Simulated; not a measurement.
Series: cubic cages (RSiO1.5)8. Gas-phase values, no solvent. Each species was relaxed from one start; no search for lower structures was made at this level. Multiplicities of some members were assumed.

Computed with PBE0-D3(BJ)/def2-SVP // PBE-D3(BJ)/def2-SVP run with an electronic-structure code.

```json
[
 {"species": "R = H ((HSiO1.5)8 cube)", "HOMO–LUMO gap (eV)": "9.39", "dipole moment (D)": "0.00", "vertical ionisation energy (Delta-SCF) (eV)": "10.36", "LUMO (eV)": "0.45"},
 {"species": "R = CF3 ((CF3SiO1.5)8 cube)", "HOMO–LUMO gap (eV)": "9.15", "dipole moment (D)": "0.00", "vertical ionisation energy (Delta-SCF) (eV)": "11.56", "LUMO (eV)": "-1.31"},
 {"species": "R = OCH3", "HOMO–LUMO gap (eV)": "8.42", "dipole moment (D)": "–", "vertical ionisation energy (Delta-SCF) (eV)": "9.46", "LUMO (eV)": "0.08"},
 {"species": "R = SiH3", "HOMO–LUMO gap (eV)": "8.30", "dipole moment (D)": "0.00", "vertical ionisation energy (Delta-SCF) (eV)": "9.37", "LUMO (eV)": "-0.08"}
]
```
